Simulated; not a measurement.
Calculated with an electronic-structure code (gas phase, PBE0-D4/def2-TZVP geometries, no zero-point term in ΔE). CCSD(T)/CBS is the MP2 limit (def2-TZVPP, def2-QZVPP) plus CCSD(T) − MP2 in def2-TZVPP, frozen cores. DFT in def2-TZVPP. Each species was taken in one conformer, which may not be the lowest.

Reaction (cleavage of the B–Si bond): `B[SiH2][SiH3]` + `[OH][AlH][CH2]S` → `B[O][AlH][CH2]S` + disilane

CCSD(T)/CBS gives -1.59 eV.

**Question.** Another level gave -1.69 eV. Which?
A. HF/def2-TZVPP
B. CCSD/def2-TZVPP
C. r2SCAN/def2-TZVPP
D. SCS-MP2/def2-TZVPP

**Answer.** D. SCS-MP2/def2-TZVPP -1.69, r2SCAN -1.58, CCSD/def2-TZVPP -1.64, HF/def2-TZVPP -1.84 eV.

Largest T1 diagnostic among the species: 0.014.

In def2-TZVPP, CCSD(T) changes the Hartree–Fock value by +0.22 eV (the triples alone add +0.02 eV) and MP2 changes it by +0.18 eV. From PBE to PBE0 (25 % exact exchange), in def2-TZVPP and without D4, ΔE moves by −0.05 eV.

CCSD(T)/CBS has its own doubt, a few kJ/mol and more with outer-core shells, so smaller differences from it don't rank the levels.

Wall times of runs on species here (8 to 11 atoms): PBE0-D4/def2-TZVPP single point (4 runs), 1.5 to 4.1 s each on 2 to 4 threads; PBE0-D4/def2-TZVP vibrational analysis (3 runs), 20 s to 2.5 min each on 2 threads. They ran on Arm Neoverse V1 or Arm Neoverse V2 (where recorded). Some hosts were shared with other jobs. The program was a development build.
